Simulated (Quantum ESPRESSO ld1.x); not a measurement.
The run below uses ld1.x (Quantum ESPRESSO 7.5).

```
 &input
    atom='Pa',
    iswitch=1,
    rel=2,
    dft='BLYP',
    config='[Xe] 4f14 5d6 6s2',
    rel_dist='average',
    verbosity='high',
    lsmall=.true.,
    prefix='ld1',
    max_out_wfc=37,
    file_charge='ld1.rho',
 /
```

Command: `OMP_NUM_THREADS=1 ld1.x < ld1.in > ld1.out`

Output (excerpt):

```
     Program LD1 v.7.5 starts

     --------------------------- All-electron run ----------------------------

     dirac relativistic calculation

     atomic number is 91.00
     dft =BLYP   lsd =0 sic =0 latt =0  beta=0.20 tr2=1.0E-14
     Exchange-correlation= BLYP
                           (   1   3   1   3   0   0   0)
     mesh =2141 r(mesh) = 100.39782 a.u. xmin = -8.00 dx = 0.00800
     1 Ry =  13.60569312 eV, c = 137.03599908

     n l j   nl                  e(Ry)          e(Ha)          e(eV)
     Spin orbit split results
     1 0 0.5 1S 1( 2.00)   -8311.852812559   -4155.926406279-113088.5186512
     2 0 0.5 2S 1( 2.00)   -1562.813914583    -781.406957291 -21263.1665302
     2 1 0.5 2P 1( 2.00)   -1506.879963525    -753.439981763 -20502.1463569
     2 1 1.5 2P 1( 4.00)   -1240.169467078    -620.084733539 -16873.3651896
     3 0 0.5 3S 1( 2.00)    -408.323025620    -204.161512810  -5555.5177816
     3 1 0.5 3P 1( 2.00)    -382.998023738    -191.499011869  -5210.9535777
     3 1 1.5 3P 1( 4.00)    -321.689337369    -160.844668684  -4376.8064052
     4 0 0.5 4S 1( 2.00)    -118.313619849     -59.156809925  -1609.7388039
     4 1 0.5 4P 1( 2.00)    -106.953583691     -53.476791845  -1455.1776381
     4 1 1.5 4P 1( 4.00)     -91.001252991     -45.500626496  -1238.1351220
     3 2 1.5 3D 1( 4.00)    -281.586971144    -140.793485572  -3831.1859168
     3 2 2.5 3D 1( 6.00)    -269.078200788    -134.539100394  -3660.9954260
     5 0 0.5 5S 1( 2.00)     -40.949387796     -20.474693898   -557.1448039
     5 1 0.5 5P 1( 2.00)     -36.477633343     -18.238816672   -496.3034851
     5 1 1.5 5P 1( 4.00)     -32.466447735     -16.233223868   -441.7285247
     4 2 1.5 4D 1( 4.00)     -72.901454744     -36.450727372   -991.8748215
     4 2 2.5 4D 1( 6.00)     -69.951959632     -34.975979816   -951.7448961
     4 3 2.5 4F 1( 6.00)     -46.185230646     -23.092615323   -628.3820750
     4 3 3.5 4F 1( 8.00)     -45.419417205     -22.709708603   -617.9626523
     5 2 1.5 5D 1( 2.40)     -25.720575944     -12.860287972   -349.9462632
     5 2 2.5 5D 1( 3.60)     -25.061713766     -12.530856883   -340.9819866
     6 0 0.5 6S 1( 2.00)     -19.319775890      -9.659887945   -262.8589420
     Averaged results
     1 0     1S 1( 2.00)   -8311.852812559   -4155.926406279-113088.5186512
     2 0     2S 1( 2.00)   -1562.813914583    -781.406957291 -21263.1665302
     2 1     2P 1( 6.00)   -1329.072965894    -664.536482947 -18082.9589120
     3 0     3S 1( 2.00)    -408.323025620    -204.161512810  -5555.5177816
     3 1     3P 1( 6.00)    -342.125566158    -171.062783079  -4654.8554627
     4 0     4S 1( 2.00)    -118.313619849     -59.156809925  -1609.7388039
     4 1     4P 1( 6.00)     -96.318696558     -48.159348279  -1310.4826274
     3 2     3D 1(10.00)    -274.081708930    -137.040854465  -3729.0716223
     5 0     5S 1( 2.00)     -40.949387796     -20.474693898   -557.1448039
     5 1     5P 1( 6.00)     -33.803509605     -16.901754802   -459.9201782
     4 2     4D 1(10.00)     -71.131757677     -35.565878838   -967.7968662
     4 3     4F 1(14.00)     -45.747622966     -22.873811483   -622.4281192
     5 2     5D 1( 6.00)     -25.325258637     -12.662629319   -344.5676973
     6 0     6S 1( 2.00)     -19.319775890      -9.659887945   -262.8589420

     final scf error:  9.5E-15 reached in  26 iterations

     Etot =  -54463.262666 Ry,  -27231.631333 Ha, -741010.438307 eV

     Ekin =   66484.896283 Ry,   33242.448142 Ha,  904573.096143 eV
     Encl = -138797.736285 Ry,  -69398.868143 Ha,-1888439.406064 eV
     Eh   =   18769.016115 Ry,    9384.508057 Ha,  255365.473477 eV
     Exc  =    -919.438778 Ry,    -459.719389 Ha,  -12509.601862 eV

     normalization and overlap integrals

     s(1S/1S) =  1.000000  <r> =   0.0139  <r2> =    0.0003  r(max) =   0.0083
     LC norm =  0.87554536 + SC norm =  0.12445464 =  1.00000000
     s(2S/2S) =  1.000000  <r> =   0.0574  <r2> =    0.0040  r(max) =   0.0491
     LC norm =  0.97074388 + SC norm =  0.02925612 =  1.00000000
     s(2P/2P) =  1.000000  <r> =   0.0466  <r2> =    0.0028  r(max) =   0.0359
     LC norm =  0.97063934 + SC norm =  0.02936066 =  1.00000000
     s(2P/2P) =  1.000000  <r> =   0.0567  <r2> =    0.0039  r(max) =   0.0442
     LC norm =  0.97507737 + SC norm =  0.02492263 =  1.00000000
     s(3S/3S) =  1.000000  <r> =   0.1495  <r2> =    0.0257  r(max) =   0.1388
     LC norm =  0.98997431 + SC norm =  0.01002569 =  1.00000000
     s(3P/3P) =  1.000000  <r> =   0.1406  <r2> =    0.0232  r(max) =   0.1291
     LC norm =  0.99002670 + SC norm =  0.00997330 =  1.00000000
     s(3P/3P) =  1.000000  <r> =   0.1587  <r2> =    0.0293  r(max) =   0.1468
     LC norm =  0.99133024 + SC norm =  0.00866976 =  1.00000000
     s(4S/4S) =  1.000000  <r> =   0.3251  <r2> =    0.1195  r(max) =   0.3089
     LC norm =  0.99637165 + SC norm =  0.00362835 =  1.00000000
     s(4P/4P) =  1.000000  <r> =   0.3237  <r2> =    0.1194  r(max) =   0.3064
     LC norm =  0.99647385 + SC norm =  0.00352615 =  1.00000000
     s(4P/4P) =  1.000000  <r> =   0.3597  <r2> =    0.1470  r(max) =   0.3400
     LC norm =  0.99697453 + SC norm =  0.00302547 =  1.00000000
     s(3D/3D) =  1.000000  <r> =   0.1369  <r2> =    0.0220  r(max) =   0.1127
     LC norm =  0.99143753 + SC norm =  0.00856247 =  1.00000000
     s(3D/3D) =  1.000000  <r> =   0.1423  <r2> =    0.0236  r(max) =   0.1173
     LC norm =  0.99176572 + SC norm =  0.00823428 =  1.00000000
     s(5S/5S) =  1.000000  <r> =   0.6684  <r2> =    0.4985  r(max) =   0.6396
     LC norm =  0.99879340 + SC norm =  0.00120660 =  1.00000000
     s(5P/5P) =  1.000000  <r> =   0.6921  <r2> =    0.5364  r(max) =   0.6604
     LC norm =  0.99887736 + SC norm =  0.00112264 =  1.00000000
     s(5P/5P) =  1.000000  <r> =   0.7602  <r2> =    0.6461  r(max) =   0.7270
     LC norm =  0.99903007 + SC norm =  0.00096993 =  1.00000000
     s(4D/4D) =  1.000000  <r> =   0.3567  <r2> =    0.1466  r(max) =   0.3267
     LC norm =  0.99718066 + SC norm =  0.00281934 =  1.00000000
     s(4D/4D) =  1.000000  <r> =   0.3675  <r2> =    0.1554  r(max) =   0.3373
     LC norm =  0.99730232 + SC norm =  0.00269768 =  1.00000000
     s(4F/4F) =  1.000000  <r> =   0.3569  <r2> =    0.1491  r(max) =   0.2874
     LC norm =  0.99763882 + SC norm =  0.00236118 =  1.00000000
     s(4F/4F) =  1.000000  <r> =   0.3622  <r2> =    0.1534  r(max) =   0.2920
     LC norm =  0.99768825 + SC norm =  0.00231175 =  1.00000000
     s(5D/5D) =  1.000000  <r> =   0.8257  <r2> =    0.7674  r(max) =   0.7750
     LC norm =  0.99918302 + SC norm =  0.00081698 =  1.00000000
     s(5D/5D) =  1.000000  <r> =   0.8461  <r2> =    0.8052  r(max) =   0.7939
     LC norm =  0.99921392 + SC norm =  0.00078608 =  1.00000000
     s(6S/6S) =  1.000000  <r> =   1.2533  <r2> =    1.7406  r(max) =   1.2326
     LC norm =  0.99953715 + SC norm =  0.00046285 =  1.00000000

     LC charge = 75.27504413 + SC charge =  0.72495587 = 76.00000000

     ------------------------ End of All-electron run ------------------------
```

Run on one thread of a shared host, so times are rough (Intel(R) Xeon(R) Processor @ 2.60GHz): 0.73 s of CPU time, 0.77 s wall, 26 iterations on 2141 mesh points.
